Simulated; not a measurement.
Q: Coulomb parameter of the 6d shell of the hassium ion Hs+ in the model configuration [Rn] 5f14 6d6 7s1, as a second difference U = [E(n + 0.5) + E(n - 0.5) - 2 E(n)] / (0.5)^2 with all orbitals relaxed. "Bare": the charge of the atom changes with n. "Screened": the 7s shell takes up the change at fixed total charge, which measures U(6d,6d) + U(7s,7s) - 2 U(6d,7s). All-electron calculation, scalar-relativistic Kohn-Sham, SCAN, spin-unpolarised, spherical densities, finite nucleus; meta-GGA in the generalised Kohn-Sham scheme; Fermi nuclear charge, rms radius 5.97 fm (estimated from 0.836 A^(1/3) + 0.57 fm). Program: a radial shooting solver on a logarithmic mesh with Libxc functionals. Estimate both.

A: U(bare) = 9.460 eV, U(screened by 7s) = 0.213 eV, against the Slater integral F0(6d,6d) = 12.425 eV with frozen orbitals.

Timing: 5 timed runs behind this needed 0.19 to 0.2 s of wall time each (median 0.19 s), on one thread (processor not recorded).
